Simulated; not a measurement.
Exchange energies: the exact (Fock) value of the Kohn-Sham orbitals and density-functional approximations, as 100 (|E| - |E exact|)/|E exact|, negative where the magnitude is too small. Species: B+ [He] 2s2; Lr2+ [Rn] 5f14 7s1; No [Rn] 5f14 7s2. All-electron calculation, non-relativistic Kohn-Sham, r2SCAN, spin-polarised, spherical densities, point nucleus; meta-GGA in the generalised Kohn-Sham scheme. Program: a radial shooting solver on a logarithmic mesh with Libxc functionals. Every spin shell is full or empty, so the densities are truly spherical. Functionals are evaluated on that one density, not self-consistently.

functional             B+      Lr2+        No
exact (hartree)  -3.48886  -519.571  -511.803
LDA                -13.02     -3.37     -3.37
PBE                 -1.04     -0.31     -0.30
PBEsol              -5.38     -1.60     -1.59
RPBE                +0.57     -0.21     -0.20
PW91                -0.70     +0.06     +0.07
OPTX                -0.02     +2.21     +2.21
AM05               -10.25     -3.21     -3.21
SOGGA               -5.52     -1.61     -1.60
G96                 -0.22     +0.50     +0.51
EV93                +4.66     -0.55     -0.53
APBE                +0.53     +0.21     +0.23
revTPSS             +0.27     -0.86     -0.85
SCAN                -0.26     +0.01     +0.02
r2SCAN              -0.32     -0.22     -0.21
MS2                 +0.55     -0.66     -0.65

Time and hardware: 3 timed runs behind this needed 0.14 to 0.62 s of wall time each, on one thread (processor not recorded).
